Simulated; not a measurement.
Spin polarisation of the 3d3 shell in the vanadium ion V2+. Start: [Ar] 3d(up 1.5, down 1.5); electrons of 3d are moved from spin down to spin up, other shells keep equal spins. Calculated with a radial shooting solver on a logarithmic mesh with Libxc functionals: non-relativistic Kohn-Sham, r2SCAN, spin-polarised, spherical densities, point nucleus; meta-GGA in the generalised Kohn-Sham scheme. Estimate the energy gained and the exchange splitting at a moment of 3 Bohr magnetons.

Answer. At moment 3 the spin-polarisation energy is -2.846 eV and the 3d exchange splitting 3.997 eV, that is 1.332 eV per Bohr magneton; E = -I m^2/4 would give I = 1.265 eV.

Two timed runs behind this needed 0.08 s of wall time each, on one thread (processor not recorded).
